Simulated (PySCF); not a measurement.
## Ionisation energy of Th⁵⁹⁺ by level of theory

Th⁵⁹⁺ [Ar] 3d10 4s2 4p1 [4p1/2^1, M_J = 1/2] → Th⁶⁰⁺ [Ar] 3d10 4s2, as a difference of total energies. Computed with PySCF 2.14 in an even-tempered Gaussian basis (16 s from 10 bohr⁻², ratio 2.8; 14 p from 13 bohr⁻², ratio 2.8; 8 d from 24 bohr⁻², ratio 2.8; 4 f from 54 bohr⁻², ratio 3), with the two-component X2C-1e Hamiltonian. Correlated levels: [Ne] frozen; the 78 highest virtual spinors dropped. "Screened" scales the spin-orbit matrix elements by Boettger's factors to mimic the two-electron term; Breit and QED terms are absent.

| method | ionisation energy (eV) |
| --- | --- |
| GHF (spin-free) | 3811.6 |
| GMP2 (spin-free) | 3812.4 |
| GHF (screened spin-orbit) | 4013.3 |
| GMP2 (screened spin-orbit) | 4013.9 |

Breit and QED terms and the two-electron picture change are absent.

The spin-free rows lack the spin-orbit shift.

For comparison: 4025 ± 7 eV (theoretical estimate listed by NIST; NIST Atomic Spectra Database, ionization energies).
